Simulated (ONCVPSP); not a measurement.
# Pseudopotential generation for Cm (Z = 96): ONCV, LDA (Perdew-Zunger), scalar-relativistic.

curium, optimised norm-conserving Vanderbilt (ONCV), made with ONCVPSP 4.0.1 (LDA (Perdew-Zunger), scalar-relativistic). Core [Xe] 4f14 5d10, reference 5f7 6s2 6p6 6d1 7s2. Waves: 6s+7s: rc 2.40 bohr, ncon 3, nbas 8, qcut 5.9 1/bohr, 2 projectors; 6p: rc 2.55 bohr, ncon 4, nbas 8, qcut 4.6 1/bohr, 2 projectors, debl 3.8 Ha; 6d: rc 3.70 bohr, ncon 4, nbas 8, qcut 4.7 1/bohr, 1 projector; 5f: rc 1.75 bohr, ncon 5, nbas 9, qcut 9 1/bohr, 1 projector. Local part: polynomial inside 1.55 bohr (lpopt 5, dvloc0 0 Ha). Core correction: Teter function fitted to the true core (icmod 2), fcfact 0.2.

All-electron outer shells of the reference configuration (LDA (Perdew-Zunger), scalar-relativistic, ld1.x):

```csv
shell,level (eV),outermost node (bohr),outermost maximum (bohr)
5d,-121.03,0.40,0.73
6s,-56.28,0.71,1.23
6p,-26.10,0.82,1.49
5f,-6.92,0.40,0.91
7s,-4.71,1.60,3.23
6d,-2.18,0.98,2.25
```

Estimate the cutoffs (Ha) at which the residual kinetic energy of the hardest occupied pseudo-wave falls to 1 and 0.1 mHa per electron.

38 Ha and 70 Ha.

Does the potential have ghost states?

No bound ghost flagged; GHOST(+) flagged for s at 28.0 eV, p at 131.8 eV.

Which valence shell sets the plane-wave cutoff?

5f: 38 Ha for 1 mHa per electron, against 10 Ha for 6s.

Its largest configuration-test error is -19 meV (5f7 6s2 6p6 6d2 7s0). 1 of 4 tests not solved or not reliable.

Time and hardware: the ONCVPSP run behind this took 6.4 s on one thread (processor not recorded).
